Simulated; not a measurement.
Reactions of `COCCOCCOC`.

Computed with an electronic-structure code on PBE0-D4/def2-TZVP structures; ΔE is electronic, products minus reactants. CCSD(T)/CBS is the MP2 limit (def2-TZVPP, def2-QZVPP) plus CCSD(T) − MP2 in def2-TZVPP, frozen cores. This one scheme is used for every species. Functionals use def2-TZVPP. Elements past krypton have def2 core potentials. For Sb, Se outer-core shells are correlated without core-valence functions, which leaves a few kJ/mol of doubt a bond. Scalar relativity is left out up to krypton. One conformer a species, not always the lowest.

```
                                           reaction  CCSD/CBS(def2) (eV)  ωB97M-V (eV)  r2SCAN-D4 (eV)  CCSD(T)/CBS(def2) (eV)
`COCCOCCOC` + `[SbH3]` → `CO[CH2][SbH2]` + `COCCOC`                 0.00          0.06            0.04                   -0.01
         `COCCOCCOC` + H₂Se → `COC[SeH]` + `COCCOC`                 0.06          0.06            0.00                    0.04
              `COCCOCCOC` + H₂O → `COCCO` + `COCCO`                -0.15         -0.17           -0.19                   -0.12
  `COCCOCCOC` + `CC(=O)O` → `COCOC(C)=O` + `COCCOC`                 0.22          0.18            0.15                    0.20
          `COCCOCCOC` + `CCC` → `CCCCOC` + `COCCOC`                -0.03         -0.02           -0.02                   -0.03
```

Largest T1 diagnostic: 0.015, for `CC(=O)O`.

Wall times of runs on species here: PBE0-D4/def2-TZVP vibrational analysis (6 runs), 0.8 s to 2.2 min each. They ran on 2 threads of AMD EPYC 7R13 (where recorded), plus one NVIDIA H100 GPU for one of the runs. Some shared hosts and GPUs; development build.
